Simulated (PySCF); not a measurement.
Isomers of [C6H8NO2]- (charge -1), one GFN2-xTB conformer each. Single-point energies are computed at PBE0/pcSseg-1 (PySCF, gas phase, no added dispersion term), electronic only.

```
                    SMILES  GFN2-xTB relative energy (kcal/mol)
   C=N/C(C(C)=O)=C(\C)[O-]                                  0.0
[H]/N=C\C/C([O-])=C/C(C)=O                                  2.9
```

Conformers: `[CH2:1]=[N:2]/[C:3]([C:4]([CH3:5])=[O:6])=[C:7](\[CH3:8])[O-:9]` (charge -1) with C1–N2–C3–C4 0°, N2–C3–C4–C5 -179°; `[H]/[N:9]=[CH:8]\[CH2:7]/[C:5](=[CH:4]/[C:2]([CH3:1])=[O:3])[O-:6]` (charge -1) with C1–C2–C4–C5 -2°, C4–C5–C7–C8 -79°, C5–C7–C8–N9 -102°.

Problem. What does PBE0/pcSseg-1 give for the same structures?

Solution. 
| SMILES | PBE0/pcSseg-1 E (Eh) | PBE0/pcSseg-1 (kcal/mol) | GFN2-xTB (kcal/mol) | point group |
| --- | --- | --- | --- | --- |
| [H]/N=C\C/C([O-])=C/C(C)=O | -438.13701 | 0.0 | 2.9 | C1 |
| C=N/C(C(C)=O)=C(\C)[O-] | -438.13553 | 0.9 | 0.0 | near Cs |

GFN2-xTB puts C=N/C(C(C)=O)=C(\C)[O-] lowest instead. As drawn, the lower has an N–H bond, which the higher lacks. Neighbours under 5.0 kcal/mol apart ([H]/N=C\C/C([O-])=C/C(C)=O and C=N/C(C(C)=O)=C(\C)[O-]) can change places with a better method, another conformer or zero-point energy.

Problem. As an exercise, what shares would exp(−E/RT) give at 500 K from these electronic energies alone (no entropy, no degeneracies)?

Solution. RT = 0.994 kcal/mol: [H]/N=C\C/C([O-])=C/C(C)=O 71.8 %, C=N/C(C(C)=O)=C(\C)[O-] 28.2 %.

Timing: of two timed runs behind this (PBE0/pcSseg-1 NMR shielding; inputs of 17 atoms), the shorter took 31 s of wall time and the longer 87 s, on one thread of Arm Neoverse V1 (where recorded). Some hosts were shared with other jobs.
